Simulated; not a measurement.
Q: Charge is removed step by step from the 3p down level of Ti3+, starting from [Ne] 3s2 3p(up 3, down 3) 3d1. Level of theory: scalar-relativistic Kohn-Sham, r2SCAN, spin-polarised, spherical densities, finite nucleus; open shells are filled with parallel spins first; meta-GGA in the generalised Kohn-Sham scheme; Fermi nuclear charge, rms radius 3.5921 fm (a radial shooting solver on a logarithmic mesh with Libxc functionals). At the starting occupation the eigenvalue is -71.160 eV. Estimate the energy to remove one whole electron from this level, the eigenvalue at the end, and how far E(n) bends from a straight line.

A: Delta-SCF 80.045 eV; final eigenvalue -89.094 eV; the deviation from the straight line is -2.243 eV at 0.5 electron removed, the largest on the grid computed. Slater's transition state (half an electron removed) gives 80.019 eV. Integrating minus the eigenvalue over the occupation (Janak's theorem) gives 80.055 eV. In this scalar-relativistic scheme the density is built from large components alone, so the theorem holds only approximately. The mean slope of the eigenvalue, de/dn, is 17.9 eV per electron.

Timing: 11 timed runs behind this needed 0.11 to 0.13 s of wall time each (median 0.12 s), on one thread (processor not recorded).
